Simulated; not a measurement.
Species: the tellurium ion Te+. Configuration: [Kr] 4d8 5s2 5p3 4f2 (not the ground configuration). Calculated with a radial shooting solver on a logarithmic mesh with Libxc functionals: scalar-relativistic Kohn-Sham, B86b exchange with PBE correlation, spin-polarised, spherical densities, finite nucleus; open shells are filled with parallel spins first (spin-orbit coupling, left out, can overturn this in heavy ions); Fermi nuclear charge, rms radius 4.7423 fm.

X-ray form factor f0, the Fourier transform of the density (f0(0) = 51):

| sin(theta)/lambda (1/angstrom) | f0 (electrons) |
|---|---|
| 0.05 | 49.684 |
| 0.1 | 47.049 |
| 0.15 | 44.072 |
| 0.2 | 41.038 |
| 0.25 | 38.176 |
| 0.3 | 35.586 |
| 0.4 | 31.145 |
| 0.5 | 27.440 |
| 0.6 | 24.348 |
| 0.8 | 19.870 |
| 1 | 16.963 |
| 1.25 | 14.172 |
| 1.5 | 11.687 |
| 2 | 7.911 |

The calculation behind this took 0.25 s of wall time on one thread (processor not recorded).
